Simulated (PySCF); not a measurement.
Method used: core-valence-separated Tamm–Dancoff BHandHLYP/aug-pcX-1 (pcseg-1 on H, def2-SVPD on Al) in PySCF, non-relativistic, gas phase, PBE0-D3(BJ)/def2-SVP geometry. BHandHLYP without relativity tends to put these K edges a few eV too low, so spacings mean more than positions.

Main lines of an unknown, eV (oscillator strength): C K: 284.1 (0.009), 284.8 (0.006), 285.2 (0.017), 285.2 (0.008), 285.2 (0.010); N K: 400.2 (0.010), 401.4 (0.085), 403.3 (0.013). Listed: the first five lines at most of each edge with a tenth or more of its strongest line's intensity; roots within 0.03 eV on the same or equivalent atoms are summed. Only the lowest roots were sought, and the top ones are left out.

Problem. Which candidate gives them?
A. `[CH]1(CCC1)[AlH2-][NH3+]`
B. `C=CC[N@@H+](C)[AlH3-]`
C. `CCC[N](C)[AlH2]`

Solution. A. 

- `[NH3+][AlH2-][CH]1CCC1`: C K: 284.1 (0.009), 284.8 (0.006), 285.2 (0.017), 285.2 (0.008), 285.2 (0.010); N K: 400.2 (0.010), 401.4 (0.085), 403.3 (0.013). First C line listed at 284.1 eV, hole on the four-membered-ring carbon; first N line listed at 400.2 eV, hole on the nitrogen bonded to Al and 3 H.
- `C=CC[N@@H+](C)[AlH3-]`: C K: 282.4 (0.061), 282.6 (0.061), 286.0 (0.010), 286.1 (0.017), 286.2 (0.015); N K: 400.9 (0.025), 401.6 (0.021), 402.4 (0.014), 403.0 (0.008), 403.2 (0.012). First C line listed at 282.4 eV, hole on the terminal =CH2 carbon (1s→π*); first N line listed at 400.9 eV, hole on the nitrogen bonded to Al, 2 C and H.
- `CCC[N](C)[AlH2]`: C K: 285.1 (0.008), 285.5 (0.012), 285.5 (0.017), 285.6 (0.008), 285.9 (0.004); N K: 398.1 (0.020), 399.8 (0.009), 400.8 (0.005), 401.2 (0.002). First C line listed at 285.1 eV, hole on the methyl carbon; first N line listed at 398.1 eV, hole on the nitrogen bonded to Al and 2 C.

One conformer each; other structures than these candidates weren't tested.

Shape of the structure used: `[NH3+:1][AlH2-:2][CH:3]1[CH2:4][CH2:5][CH2:6]1`: N1–Al2–C3–C4 -132°.

Run times: 3 timed runs behind this (inputs of 18 atoms) needed 22 to 40 s of wall time each, on one thread (processor not recorded).
